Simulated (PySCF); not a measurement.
Calculation: B3LYP-D3(BJ)/def2-TZVP run with PySCF. Gas-phase values, no solvent. B3LYP has the VWN-RPA correlation part, as in Gaussian. Excitations are Tamm–Dancoff values on a coarser integration grid. The basis has no diffuse functions, so Rydberg states are missing or too high.

Reference species (SMILES): `N(C#C)[SiH3]` (neutral, multiplicity 1).

The HOMO–LUMO gap is 6.12 eV. The T1 excitation (TDA) comes out as 4.91 eV.

Changed species: `NC#C[SiH3]`.

What does the change do to the HOMO–LUMO gap and T1 excitation (TDA)?

the HOMO–LUMO gap goes up by 0.31 eV, to 6.43 eV; the T1 excitation (TDA) falls by 0.28 eV, to 4.63 eV.
